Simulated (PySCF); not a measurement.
HBe, charge +1, singlet, geometry from GFN2-xTB (such geometries of metal compounds can be far from the true shape) (a state made from the parent by changing its charge).

PySCF was given this input:
```python
from pyscf import gto, scf, dft

mol = gto.Mole()
mol.atom = '''
    Be   -0.000000   -0.000000   -0.279547
    H     0.000000    0.000000    1.118187
'''
mol.basis = 'pcseg-2'
mol.charge = 1
mol.spin = 0
mol.verbose = 4
mol.build()

mf = dft.RKS(mol)
mf.xc = 'r2scan'
mf = mf.density_fit(auxbasis='def2-universal-jkfit')
mf.kernel()
mf.analyze()
```

Task: What does this run give for the HOMO-LUMO gap, nuclear repulsion energy, HOMO energy, total energy, number of basis functions?

Result: 
The HOMO-LUMO gap comes out as 5.23 eV, the nuclear repulsion energy is 1.5144 Eh and the HOMO energy comes out as -15.75 eV. The total energy is -14.9317 Eh. The number of basis functions is 29.
